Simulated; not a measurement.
Input (CCSD(T)/def2-TZVPPD): A basis named .json is the Basis Set Exchange file of that set.

Input:
```yaml
crystal:
  periodic: [false, false, false]
  atoms:
    - {symbol: Be, position_ang: [0.80158953, 0.46523350, 0.95117903]}
    - {symbol: Cl, position_ang: [0.85700303, 0.15872987, -1.01800888]}
    - {symbol: Cl, position_ang: [-1.04561233, -0.26819657, 0.79420205]}
basis:
  gaussian:
    orbitals: def2-TZVPPD.json
magnetization: {spin_polarized: true, initial_magnetization: 2}
correlation: {method: ccsd_t, electrons: outside_noble_gas}
```

End of the output:

```
reference -25405.76101735 eV, -933.6444967442 hartree; 9, 7 occupied and 104, 106 virtual orbitals, 765 factors
second order -10.85517208 eV of doubles, -0.00000000 eV of singles
coupled cluster: 0.77 GiB planned
cycle   1  -11.81356251 eV  change   -3.6e-1 eV  update   2.2e-2
cycle   2  -11.84032409 eV  change   -2.7e-2 eV  update   6.8e-3
cycle   3  -11.84309657 eV  change   -2.8e-3 eV  update   3.3e-3
cycle   4  -11.84387308 eV  change   -7.8e-4 eV  update   1.2e-3
cycle   5  -11.84399922 eV  change   -1.3e-4 eV  update   4.9e-4
cycle   6  -11.84397445 eV  change    2.5e-5 eV  update   2.7e-4
cycle   7  -11.84399932 eV  change   -2.5e-5 eV  update   1.9e-4
cycle   8  -11.84401729 eV  change   -1.8e-5 eV  update   1.1e-4
cycle   9  -11.84399965 eV  change    1.8e-5 eV  update   4.0e-5
cycle  10  -11.84400505 eV  change   -5.4e-6 eV  update   1.2e-5
perturbative correction -0.55475480 eV, -0.0203868629 hartree
Total energy: -25418.15977720 eV, -934.1001427646 hartree
```
